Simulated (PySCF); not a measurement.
Isomers of C5H10O2SSi2.

All values: PBE0/pcSseg-1 (PySCF) at GFN2-xTB geometries, gas phase, one conformer each.

(1) Rank by the lowest Hirshfeld charge on any atom, lowest value first.
A. `[CH:1]#[C:2][C@@:3]1([S@:4]([CH3:5])=[O:6])[CH2:7][SiH2:8][O:9][SiH2:10]1` with C2–C3–S4–C5 39°, C2–C3–C7–Si8 94°, C3–C7–Si8–O9 22°, C7–Si8–O9–Si10 -6°, Si8–O9–Si10–C3 -8°
B. `[SiH3:1][O:2][SiH2:3][O:4][CH2:5][c:6]1[cH:7][cH:8][cH:9][s:10]1` with Si1–O2–Si3–O4 138°, O2–Si3–O4–C5 -177°, Si3–O4–C5–C6 -46°, O4–C5–C6–C7 -83°
C. `[SiH3:1][O:2][CH2:3][c:4]1[cH:5][s:6][cH:7][c:8]1[O:9][SiH3:10]` with Si1–O2–C3–C4 180°, O2–C3–C4–C5 0°, C7–C8–O9–Si10 0°
D. `[CH:1]#[C:2][C@H:3]1[SiH2:4][C@H:5]([S:6]([CH3:7])(=[O:8])=[O:9])[SiH2:10]1` with Si4–C5–S6–C7 82°, C2–C3–Si4–C5 133°, C3–Si4–C5–S6 95°, Si4–C5–Si10–C3 9°, C2–C3–Si10–C5 -133°
E. `[CH:1]#[C:2][C@@:3]1([S@@:4]([CH3:5])=[O:6])[CH2:7][SiH2:8][O:9][SiH2:10]1` with C2–C3–S4–C5 55°, C2–C3–C7–Si8 165°, C3–C7–Si8–O9 -28°, C7–Si8–O9–Si10 9°, Si8–O9–Si10–C3 9°
F. `[CH:1]#[C:2][C:3](=[O:4])[O:5][CH2:6][S:7][SiH2:8][CH2:9][SiH3:10]` with C2–C3–O5–C6 176°, C3–O5–C6–S7 -101°, O5–C6–S7–Si8 -47°, C6–S7–Si8–C9 -168°, S7–Si8–C9–Si10 177°

(2) Rank by HOMO energy, lowest first.
A. `[CH:1]#[C:2][C@H:3]1[SiH2:4][C@@H:5]([S:6]([CH3:7])(=[O:8])=[O:9])[SiH2:10]1` with Si4–C5–S6–C7 -80°
B. `[CH:1]#[C:2][C@@:3]1([S@@:4]([CH3:5])=[O:6])[CH2:7][SiH2:8][O:9][SiH2:10]1` with C2–C3–S4–C5 55°, C2–C3–C7–Si8 165°, C3–C7–Si8–O9 -28°, C7–Si8–O9–Si10 9°, Si8–O9–Si10–C3 9°
C. `[CH:1]#[C:2][C@@:3]1([S@:4]([CH3:5])=[O:6])[CH2:7][SiH2:8][O:9][SiH2:10]1` with C2–C3–S4–C5 39°, C2–C3–C7–Si8 94°, C3–C7–Si8–O9 22°, C7–Si8–O9–Si10 -6°, Si8–O9–Si10–C3 -8°
D. `[OH:1][Si@@H:2]([CH2:3][c:4]1[cH:5][cH:6][cH:7][o:8]1)[SiH2:9][SH:10]` with H–O1–Si2–C3 58°, O1–Si2–C3–C4 173°, Si2–C3–C4–C5 135°, O1–Si2–Si9–S10 140°, Si2–Si9–S10–H 53°
E. `CC#C[C@@]1([SiH3])[SiH2]CS1(=O)=O`

(3) Rank by dipole moment, highest first.
A. `[OH:1][Si@@H:2]([CH2:3][c:4]1[cH:5][cH:6][cH:7][o:8]1)[SiH2:9][SH:10]` with H–O1–Si2–C3 58°, O1–Si2–C3–C4 173°, Si2–C3–C4–C5 135°, O1–Si2–Si9–S10 140°, Si2–Si9–S10–H 53°
B. `[CH:1]#[C:2][C:3](=[O:4])[O:5][CH2:6][S:7][SiH2:8][CH2:9][SiH3:10]` with C2–C3–O5–C6 176°, C3–O5–C6–S7 -101°, O5–C6–S7–Si8 -47°, C6–S7–Si8–C9 -168°, S7–Si8–C9–Si10 177°
C. `[SiH3:1][O:2][CH2:3][c:4]1[cH:5][s:6][cH:7][c:8]1[O:9][SiH3:10]` with Si1–O2–C3–C4 180°, O2–C3–C4–C5 0°, C7–C8–O9–Si10 0°
D. `[OH:1][SiH2:2][S:3][CH2:4][SiH2:5][c:6]1[cH:7][cH:8][cH:9][o:10]1` with H–O1–Si2–S3 31°, O1–Si2–S3–C4 -166°, Si2–S3–C4–Si5 -81°, S3–C4–Si5–C6 76°, C4–Si5–C6–C7 -146°
E. `[CH:1]#[C:2][C@@:3]1([S@:4]([CH3:5])=[O:6])[CH2:7][SiH2:8][O:9][SiH2:10]1` with C2–C3–S4–C5 39°, C2–C3–C7–Si8 94°, C3–C7–Si8–O9 22°, C7–Si8–O9–Si10 -6°, Si8–O9–Si10–C3 -8°
F. `[SiH3:1][C@H:2]([O:3][SiH2:4][SH:5])[c:6]1[cH:7][cH:8][cH:9][o:10]1` with Si1–C2–O3–Si4 172°, C2–O3–Si4–S5 178°, O3–Si4–S5–H 0°, Si1–C2–C6–C7 82°

## Answers

(1) A (-0.356 e), D (-0.324 e), E (-0.314 e), B (-0.301 e), F (-0.244 e), C (-0.213 e).

(2) E (-7.28 eV), A (-7.14 eV), B (-6.98 eV), C (-6.77 eV), D (-6.53 eV).

(3) A (4.19 D), E (3.90 D), B (2.85 D), F (2.53 D), C (1.70 D), D (1.33 D).

All values together:

```json
{"SMILES": "C#C[C@H]1[SiH2][C@@H](S(C)(=O)=O)[SiH2]1", "μ (D)": "4.34", "HOMO (eV)": "-7.14", "LUMO (eV)": "-0.81", "lowest IAO charge (e)": "-0.908 (O)", "highest IAO charge (e)": "+2.008 (S)", "lowest Hirshfeld charge (e)": "-0.327 (O)", "highest Hirshfeld charge (e)": "+0.502 (S)"}
{"SMILES": "O[Si@@H](Cc1ccco1)[SiH2]S", "μ (D)": "4.19", "HOMO (eV)": "-6.53", "LUMO (eV)": "-0.50", "lowest IAO charge (e)": "-0.792 (O)", "highest IAO charge (e)": "+0.887 (Si)", "lowest Hirshfeld charge (e)": "-0.308 (O)", "highest Hirshfeld charge (e)": "+0.335 (Si)"}
{"SMILES": "C#C[C@@]1([S@@](C)=O)C[SiH2]O[SiH2]1", "μ (D)": "4.05", "HOMO (eV)": "-6.98", "LUMO (eV)": "-0.11", "lowest IAO charge (e)": "-0.884 (O)", "highest IAO charge (e)": "+1.081 (S)", "lowest Hirshfeld charge (e)": "-0.314 (O)", "highest Hirshfeld charge (e)": "+0.398 (Si)"}
{"SMILES": "[SiH3]O[SiH2]OCc1cccs1", "μ (D)": "1.35", "HOMO (eV)": "-7.06", "LUMO (eV)": "-0.77", "lowest IAO charge (e)": "-0.887 (O)", "highest IAO charge (e)": "+1.215 (Si)", "lowest Hirshfeld charge (e)": "-0.301 (O)", "highest Hirshfeld charge (e)": "+0.421 (Si)"}
{"SMILES": "O[SiH2]SC[SiH2]c1ccco1", "μ (D)": "1.33", "HOMO (eV)": "-6.64", "LUMO (eV)": "-0.41", "lowest IAO charge (e)": "-0.789 (O)", "highest IAO charge (e)": "+0.954 (Si)", "lowest Hirshfeld charge (e)": "-0.307 (O)", "highest Hirshfeld charge (e)": "+0.353 (Si)"}
{"SMILES": "C#C[C@H]1[SiH2][C@H](S(C)(=O)=O)[SiH2]1", "μ (D)": "3.75", "HOMO (eV)": "-7.20", "LUMO (eV)": "-0.77", "lowest IAO charge (e)": "-0.916 (O)", "highest IAO charge (e)": "+2.003 (S)", "lowest Hirshfeld charge (e)": "-0.324 (O)", "highest Hirshfeld charge (e)": "+0.505 (S)"}
{"SMILES": "C#C[C@@]1([S@](C)=O)C[SiH2]O[SiH2]1", "μ (D)": "3.90", "HOMO (eV)": "-6.77", "LUMO (eV)": "-0.54", "lowest IAO charge (e)": "-0.899 (O)", "highest IAO charge (e)": "+1.089 (S)", "lowest Hirshfeld charge (e)": "-0.356 (O)", "highest Hirshfeld charge (e)": "+0.416 (Si)"}
{"SMILES": "[SiH3][C@H](O[SiH2]S)c1ccco1", "μ (D)": "2.53", "HOMO (eV)": "-6.58", "LUMO (eV)": "-0.32", "lowest IAO charge (e)": "-0.647 (O)", "highest IAO charge (e)": "+0.954 (Si)", "lowest Hirshfeld charge (e)": "-0.211 (O)", "highest Hirshfeld charge (e)": "+0.372 (Si)"}
{"SMILES": "CS[Si@@H](O[SiH3])c1ccco1", "μ (D)": "1.12", "HOMO (eV)": "-6.73", "LUMO (eV)": "-0.50", "lowest IAO charge (e)": "-0.888 (O)", "highest IAO charge (e)": "+1.066 (Si)", "lowest Hirshfeld charge (e)": "-0.300 (O)", "highest Hirshfeld charge (e)": "+0.396 (Si)"}
{"SMILES": "C#CC(=O)OCS[SiH2]C[SiH3]", "μ (D)": "2.85", "HOMO (eV)": "-7.15", "LUMO (eV)": "-1.58", "lowest IAO charge (e)": "-0.828 (C)", "highest IAO charge (e)": "+0.702 (Si)", "lowest Hirshfeld charge (e)": "-0.244 (C)", "highest Hirshfeld charge (e)": "+0.319 (Si)"}
{"SMILES": "CC#C[C@@]1([SiH3])[SiH2]CS1(=O)=O", "μ (D)": "4.18", "HOMO (eV)": "-7.28", "LUMO (eV)": "-0.43", "lowest IAO charge (e)": "-0.874 (O)", "highest IAO charge (e)": "+1.977 (S)", "lowest Hirshfeld charge (e)": "-0.302 (O)", "highest Hirshfeld charge (e)": "+0.508 (S)"}
{"SMILES": "[SiH3]OCc1cscc1O[SiH3]", "μ (D)": "1.70", "HOMO (eV)": "-6.52", "LUMO (eV)": "-0.19", "lowest IAO charge (e)": "-0.639 (O)", "highest IAO charge (e)": "+0.879 (Si)", "lowest Hirshfeld charge (e)": "-0.213 (O)", "highest Hirshfeld charge (e)": "+0.395 (Si)"}
```

Conformers: `[CH:1]#[C:2][C@H:3]1[SiH2:4][C@@H:5]([S:6]([CH3:7])(=[O:8])=[O:9])[SiH2:10]1` with Si4–C5–S6–C7 -80°; `[OH:1][Si@@H:2]([CH2:3][c:4]1[cH:5][cH:6][cH:7][o:8]1)[SiH2:9][SH:10]` with H–O1–Si2–C3 58°, O1–Si2–C3–C4 173°, Si2–C3–C4–C5 135°, O1–Si2–Si9–S10 140°, Si2–Si9–S10–H 53°; `[CH:1]#[C:2][C@@:3]1([S@@:4]([CH3:5])=[O:6])[CH2:7][SiH2:8][O:9][SiH2:10]1` with C2–C3–S4–C5 55°, C2–C3–C7–Si8 165°, C3–C7–Si8–O9 -28°, C7–Si8–O9–Si10 9°, Si8–O9–Si10–C3 9°; `[SiH3:1][O:2][SiH2:3][O:4][CH2:5][c:6]1[cH:7][cH:8][cH:9][s:10]1` with Si1–O2–Si3–O4 138°, O2–Si3–O4–C5 -177°, Si3–O4–C5–C6 -46°, O4–C5–C6–C7 -83°; `[OH:1][SiH2:2][S:3][CH2:4][SiH2:5][c:6]1[cH:7][cH:8][cH:9][o:10]1` with H–O1–Si2–S3 31°, O1–Si2–S3–C4 -166°, Si2–S3–C4–Si5 -81°, S3–C4–Si5–C6 76°, C4–Si5–C6–C7 -146°; `[CH:1]#[C:2][C@H:3]1[SiH2:4][C@H:5]([S:6]([CH3:7])(=[O:8])=[O:9])[SiH2:10]1` with Si4–C5–S6–C7 82°, C2–C3–Si4–C5 133°, C3–Si4–C5–S6 95°, Si4–C5–Si10–C3 9°, C2–C3–Si10–C5 -133°; `[CH:1]#[C:2][C@@:3]1([S@:4]([CH3:5])=[O:6])[CH2:7][SiH2:8][O:9][SiH2:10]1` with C2–C3–S4–C5 39°, C2–C3–C7–Si8 94°, C3–C7–Si8–O9 22°, C7–Si8–O9–Si10 -6°, Si8–O9–Si10–C3 -8°; `[SiH3:1][C@H:2]([O:3][SiH2:4][SH:5])[c:6]1[cH:7][cH:8][cH:9][o:10]1` with Si1–C2–O3–Si4 172°, C2–O3–Si4–S5 178°, O3–Si4–S5–H 0°, Si1–C2–C6–C7 82°; `[CH3:1][S:2][Si@@H:3]([O:4][SiH3:5])[c:6]1[cH:7][cH:8][cH:9][o:10]1` with C1–S2–Si3–O4 46°, S2–Si3–O4–Si5 83°, S2–Si3–C6–C7 7°; `[CH:1]#[C:2][C:3](=[O:4])[O:5][CH2:6][S:7][SiH2:8][CH2:9][SiH3:10]` with C2–C3–O5–C6 176°, C3–O5–C6–S7 -101°, O5–C6–S7–Si8 -47°, C6–S7–Si8–C9 -168°, S7–Si8–C9–Si10 177°; `[SiH3:1][O:2][CH2:3][c:4]1[cH:5][s:6][cH:7][c:8]1[O:9][SiH3:10]` with Si1–O2–C3–C4 180°, O2–C3–C4–C5 0°, C7–C8–O9–Si10 0°.

Run times: 12 timed runs behind this (PBE0/pcSseg-1 NMR shielding; inputs of 20 atoms) took 58 s to 2.2 min of wall time each (median 1.8 min), on one thread of Arm Neoverse N1 or Arm Neoverse V1 (where recorded). Some hosts were shared, so the times are rough.
